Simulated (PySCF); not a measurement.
Exercise with solution: chemical shift, span and skew from a shielding tensor

Al2(mu-NH2)2(F)4 (Al2F4H4N2), SMILES [F][Al]([F])[NH2].[NH2][Al]([F])[F] (of the two monomers; the molecule is their bridged dimer), neutral, multiplicity 1. Atoms are numbered in the order given.

```xyz
12

Al     0.0000     0.0000     1.3892
Al     0.0000     0.0000    -1.3892
N      1.3552     0.0000     0.0000
H      1.9664     0.8208     0.0000
H      1.9664    -0.8208     0.0000
F      0.0000    -1.4497     2.2126
F      0.0000     1.4497     2.2126
N     -1.3552     0.0000     0.0000
H     -1.9664     0.8208     0.0000
H     -1.9664    -0.8208     0.0000
F      0.0000    -1.4497    -2.2126
F      0.0000     1.4497    -2.2126
```

Geometry: B3LYP-D3(BJ)/def2-SVP. The isomer is the one that the SMILES or the coordinates give; other isomers of the formula were not compared. The values are those of a single conformer.

GIAO shieldings from PySCF with PBE/pcSseg-1, non-relativistic, no solvent. The symmetric part of the tensor of N3 has the principal values 227.7, 228.5, 251.9 ppm. The same nucleus in NH3 has σ = 267.0 ppm at this level (PySCF, at its B3LYP-D3(BJ)/def2-TZVP geometry).

Task: Work out the isotropic shielding, the ¹⁵N shift against NH3, the span and the skew.

Result: 
σ(iso) = (σ11 + σ22 + σ33)/3 = 236.0 ppm. δ = σ(ref) − σ(iso) = 267.0 − (236.0) = 31.0 ppm.
Span Ω = σ33 − σ11 = 24.2 ppm. Skew κ = 3(σ(iso) − σ22)/Ω = 0.93. Tumbling in solution averages the tensor to δ; in a static solid the shielding alone would spread this spin-1/2 line over Ω.
